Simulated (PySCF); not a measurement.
A PySCF script (with the pyscf-properties extension) for the NMR shieldings of SMILES CC[N](CC=C)[GaH][Cl], C5H11ClGaN, on a GFN2-xTB geometry:

```python
import basis_set_exchange as bse
import numpy as np
from pyscf import gto, dft
from pyscf.prop import nmr

atoms = """
C     2.463183    0.437088   -0.618943
C     2.101929    0.516800    0.660613
C     0.876834   -0.152266    1.199141
N    -0.145427   -0.215364    0.167618
C    -1.322605   -0.957873    0.581519
C    -2.407530   -0.842153   -0.475397
Ga   -0.096150    1.329573   -0.928610
Cl   -0.398709    1.146051   -2.977586
H     1.952635   -0.239446   -1.296810
H     3.353463    0.922424   -0.989297
H     2.688649    1.090504    1.367951
H     0.532312    0.384748    2.099556
H     1.133372   -1.174630    1.520424
H    -1.704377   -0.599614    1.552359
H    -1.048099   -2.015619    0.709065
H    -3.279104   -1.434188   -0.206193
H    -2.019835   -1.182946   -1.435868
H    -2.707522    0.208297   -0.576794
H     0.017177    2.787865   -0.360210
"""
names = dict.fromkeys(["C", "N", "Ga", "Cl", "H"], "pcSseg-1")
basis = {el: gto.basis.parse(bse.get_basis(n, elements=[el], fmt="nwchem")) for el, n in names.items()}
mol = gto.M(atom=atoms, basis=basis, charge=0, verbose=0)
mf = dft.RKS(mol, xc="PBE0")
mf.grids.level = 2
mf.grids.alignment = dft.numint.BLKSIZE   # the property module wants whole blocks of grid points
mf.conv_tol = 1e-9
mf.kernel()

calc = nmr.RKS(mf)   # GIAO
C = mf.mo_coeff
Co = C[:, mf.mo_occ > 0]
resp = mf.gen_response(singlet=True, hermi=2)
def vind(x):   # induced exchange potential for any number of trial vectors
    d = np.einsum("pi,xij,qj->xpq", C, 2 * x.reshape(-1, C.shape[1], Co.shape[1]), Co, optimize=True)
    return np.einsum("xpq,pi,qj->xij", resp(d - d.transpose(0, 2, 1)), C, Co, optimize=True).ravel()
mo1, _ = nmr.rhf.solve_mo1(calc, with_cphf=vind)
sigma = calc.kernel(mo1)
for i, s in enumerate(sigma):   # ppm
    print("%2d %-2s %9.2f" % (i, mol.atom_pure_symbol(i), np.trace(s) / 3))
```

Q: Give the expected output.

A: 
```
 0 C      62.80
 1 C      17.73
 2 C     128.57
 3 N     174.87
 4 C     133.87
 5 C     164.61
 6 Ga   1348.42
 7 Cl    903.48
 8 H      24.54
 9 H      26.02
10 H      24.22
11 H      27.79
12 H      27.93
13 H      28.82
14 H      28.51
15 H      30.13
16 H      29.67
17 H      30.73
18 H      25.70
```

These numbers come from an equivalent density-fitted implementation of the same equations, which agrees with the script to about 0.01 ppm for H and up to a few tenths of a ppm for heavy atoms, so last digits may differ.

Relativistic effects, spin–orbit coupling among them, are left out; they matter for Ga and for the light atoms bonded to it.

Size and cost of the density-fitted run: 222 basis functions, 53 s wall time on 1 thread of an Arm Neoverse V2, shared host; peak memory 1 GiB.
